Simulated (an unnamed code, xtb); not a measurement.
## Isomers of C4H11ClSi in order of energy

9 gas-phase structures of C4H11ClSi, found in a search over its isomers (lower ones may exist). Each was relaxed with GFN2-xTB; where two conformers were screened, the lower at r2SCAN-D4/def2-SVP is listed:

A. `CC(C)(Cl)C[SiH3]`, a singlet
B. `CCC[Si@H](C)Cl`, a singlet
C. `CC(C)[Si@H](C)Cl`, a singlet
D. `CC[SiH](Cl)CC`, a singlet
E. `CCCC[SiH2]Cl`, a singlet
F. `CC(C)(C)[SiH2]Cl`, a singlet
G. `CC(C)C[SiH2]Cl`, a singlet
H. `CC[Si](C)(C)Cl`, a singlet
I. `CC[C@H](C)[SiH2]Cl`, a singlet

Problem. Estimate their order in r2SCAN-D4/def2-SVP energy at these geometries, lowest first.

Solution. Calculated order at r2SCAN-D4/def2-SVP: H (0.000), B (0.484), C (0.507), D (0.591), G (0.904), F (0.947), E (0.953), I (0.989), A (2.289) eV. Less than 1 kcal/mol parts B and C; G and F; F and E; E and I, so the order within those pairs means little.

Energies above the lowest of each column, in eV; the last columns are at B3LYP/6-31G* geometries and were run for some of them only (a dash: not run or not comparable):

```csv
structure,GFN2-xTB,HF/STO-3G,r2SCAN-D4/def2-SVP,B3LYP/6-31G*,CCSD(T)/def2-SVP + ΔMP2/def2-TZVPP
H,0.615,0.000,0.000,0.000,0.000
B,0.319,0.478,0.484,0.423,0.488
C,0.343,0.566,0.507,0.494,–
D,0.420,0.578,0.591,–,–
G,0.000,1.001,0.904,–,–
F,0.024,1.114,0.947,–,–
E,0.068,0.956,0.953,–,–
I,0.091,1.091,0.989,–,–
A,1.093,2.609,2.289,–,–
```

CCSD(T)/def2-SVP + ΔMP2/def2-TZVPP puts H lowest of those it was run on; GFN2-xTB picks G. Flexible structures stand in one conformer each, not always the lowest. Frequencies (B3LYP/6-31G*) were run for B, H alone. ΔMP2 is the change of the MP2 energy from the smaller to the larger basis.

Over these structures GFN2-xTB departs from r2SCAN-D4/def2-SVP by 0.489 eV on average once a common shift is removed. The r2SCAN-D4/def2-SVP energy: about 3.9 s on a shared host (unnamed code, xtb 6.7.1 (Pople sets with spherical d functions)).

Hardware used for the timed runs behind this: 2 threads of Arm Neoverse V2. The machines were shared, and the unnamed code was a development build.
